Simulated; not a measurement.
Initial-state core-level shifts of neutral fermium when its valence configuration changes from [Rn] 5f12 7s2. Method: Dirac Kohn-Sham, PBE, spin-unpolarised, spherical densities, point nucleus; open shells fill j = l - 1/2 first; computed with a radial shooting solver on a logarithmic mesh with Libxc functionals. Shifts are changes of the shell-averaged eigenvalues in eV (positive: less bound).

valence,2p,3p,3d,4f
5f12 6d1 7s1,+0.139,+0.130,+0.133,+0.132
5f11.5 6d0.5 7s2,-2.657,-2.811,-2.806,-2.822
5f10.5 6d1.5 7s2,-7.934,-8.464,-8.447,-8.481
5f10 6d2 7s2,-10.634,-11.381,-11.356,-11.392
5f11.5 7s2 7p0.5,-3.694,-3.835,-3.832,-3.847
5f11 7s2 7p1,-7.572,-7.877,-7.871,-7.894
5f11 6d1 7s2,-5.282,-5.613,-5.603,-5.630
5f12 7p2,-2.532,-2.510,-2.511,-2.514
5f9 6d3 7s2,-16.200,-17.433,-17.393,-17.414

Run times: 10 timed runs behind this needed 0.26 to 0.29 s of wall time each (median 0.27 s), on one thread (processor not recorded).
